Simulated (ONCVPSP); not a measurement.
## Configuration tests for radium (ONCV)

Ra (Z = 88), optimised norm-conserving Vanderbilt (ONCV), made with ONCVPSP 4.0.1 (PBE, fully relativistic). Core [Xe] 4f14 5d10, reference 6s2 6p6 7s1 (charge +1). Waves: 6s+7s: rc 3.15 bohr, ncon 4, nbas 7, qcut 3.9 1/bohr, 3 projectors, debl 2.4 Ha; 6p: rc 3.50 bohr, ncon 3, nbas 7, qcut 3.2 1/bohr, 2 projectors, debl 2.5 Ha; d scattering state at 0.14 Ha: rc 3.50 bohr, ncon 5, nbas 9, qcut 2.7 1/bohr, 1 projector. Local part: polynomial inside 2.55 bohr (lpopt 5, dvloc0 4 Ha). Core correction: Teter function, fcfact 5.25, rcfact 1.5.

Open shells are filled in proportion to 2j + 1.

In the p channel the program set the typed energies aside and used -0.760, 0.050 Ha (j = l + 1/2; the other j can differ). In the d channel the program set the typed energies aside and used 0.050 Ha (j = l + 1/2; the other j can differ).

Energies are relative to the spin-unpolarised reference configuration 6s2 6p6 7s1; without spin polarisation the order of configurations can differ from experiment.

```tsv
valence configuration	charge	ΔE all-electron (eV)	error AE − PS (meV)
6s2 6p6 7s2	0	-5.442	-2.4
6s2 6p6 7s1.5	+0.5	-3.274	-0.9
```

What are ΔE and the potential's error for 6s2 6p6 6d0.5 7s1.5?

ΔE = -4.453 eV all-electron; the error (AE − PS) is +0.1 meV.

What are ΔE and the potential's error for 6s2 6p6 7s0?

ΔE = 10.130 eV all-electron; the error (AE − PS) is -9.6 meV.

Levels in the configuration 6s2 6p6 7s2:

| level | all-electron (eV) | pseudo (eV) |
| --- | --- | --- |
| 6s j=1/2 | -34.737 | -34.725 |
| 6p j=3/2 | -15.091 | -15.096 |
| 6p j=1/2 | -20.714 | -20.719 |
| 7s j=1/2 | -3.281 | -3.278 |

The ONCVPSP run behind this needed 7.9 s (wall time) on one thread (processor not recorded).
